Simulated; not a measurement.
Ionisation ladder of rhenium, from Re XXIII to Re XLIV. Each ion is in the ground configuration listed by NIST, and IE = E(next ion) - E(this ion). All-electron calculation, scalar-relativistic Kohn-Sham, LDA (Slater exchange, VWN5 correlation), spin-polarised, spherical densities, finite nucleus; open shells are filled with parallel spins first (spin-orbit coupling, left out, can overturn this in heavy ions); Fermi nuclear charge, rms radius 5.3698 fm. Program: a radial shooting solver on a logarithmic mesh with Libxc functionals.

| species | configuration | IE, Delta-SCF (eV) | -e(HOMO) (eV) | HOMO | IE, NIST (eV) | kind | error (eV) |
|---|---|---|---|---|---|---|---|
| Re XXIII | [Kr] 4d10 4f7 | 646.86 | 624.21 | 4f up | 670 | theory | -23.1 |
| Re XXIV | [Kr] 4d10 4f6 | 693.03 | 669.84 | 4f up | 720 | theory | -27.0 |
| Re XXV | [Kr] 4d10 4f5 | 740.31 | 716.59 | 4f up | 760 | theory | -19.7 |
| Re XXVI | [Kr] 4d10 4f4 | 788.67 | 764.42 | 4f up | 810 | theory | -21.3 |
| Re XXVII | [Kr] 4d10 4f3 | 838.07 | 813.32 | 4f up | 860 | theory | -21.9 |
| Re XXVIII | [Kr] 4d10 4f2 | 888.50 | 863.25 | 4f up | 910 | theory | -21.5 |
| Re XXIX | [Kr] 4d10 4f1 | 939.92 | 914.20 | 4f up | 953 | theory | -13.1 |
| Re XXX | [Kr] 4d10 | 1201.9 | 1177.5 | 4d | 1194 | theory | +7.9 |
| Re XXXI | [Kr] 4d9 | 1252.3 | 1227.7 | 4d down | 1242 | theory | +10.3 |
| Re XXXII | [Kr] 4d8 | 1303.1 | 1278.3 | 4d down | 1294 | theory | +9.1 |
| Re XXXIII | [Kr] 4d7 | 1354.4 | 1329.4 | 4d down | 1349 | theory | +5.4 |
| Re XXXIV | [Kr] 4d6 | 1406.1 | 1380.9 | 4d down | 1402 | theory | +4.1 |
| Re XXXV | [Kr] 4d5 | 1470.8 | 1444.9 | 4d up | 1454 | theory | +16.8 |
| Re XXXVI | [Kr] 4d4 | 1524.5 | 1498.4 | 4d up | 1530 | theory | -5.5 |
| Re XXXVII | [Kr] 4d3 | 1578.6 | 1552.2 | 4d up | 1583 | theory | -4.4 |
| Re XXXVIII | [Kr] 4d2 | 1633.1 | 1606.6 | 4d up | 1641 | theory | -7.9 |
| Re XXXIX | [Kr] 4d1 | 1688.0 | 1661.3 | 4d up | 1696 | theory | -8.0 |
| Re XL | [Kr] | 1943.7 | 1917.5 | 4p | 1912 | theory | +31.7 |
| Re XLI | [Ar] 3d10 4s2 4p5 | 1998.3 | 1972.1 | 4p down | 1966 | theory | +32.3 |
| Re XLII | [Ar] 3d10 4s2 4p4 | 2052.4 | 2026.6 | 4p down | 2025 | theory | +27.4 |
| Re XLIII | [Ar] 3d10 4s2 4p3 | 2120.5 | 2093.6 | 4p up | 2080 | theory | +40.5 |
| Re XLIV | [Ar] 3d10 4s2 4p2 | 2176.5 | 2149.7 | 4p up | 2240 | theory | -63.5 |

Reference values: NIST Atomic Spectra Database (exp. = measured, semi-emp. = semi-empirical, theory = theoretical value adopted there). The ionisation energy per charge of the ion left behind rises most, in proportion, at Re XXX ([Kr] 4d10), from 32.411 to 40.063 eV. Open shells are spherical and high-spin; term and fine-structure splittings are not resolved. Spin-orbit splitting is averaged out at the scalar-relativistic level.

Cost: 23 timed runs behind this took 0.16 to 0.22 s of wall time each (median 0.19 s), on one thread (processor not recorded).
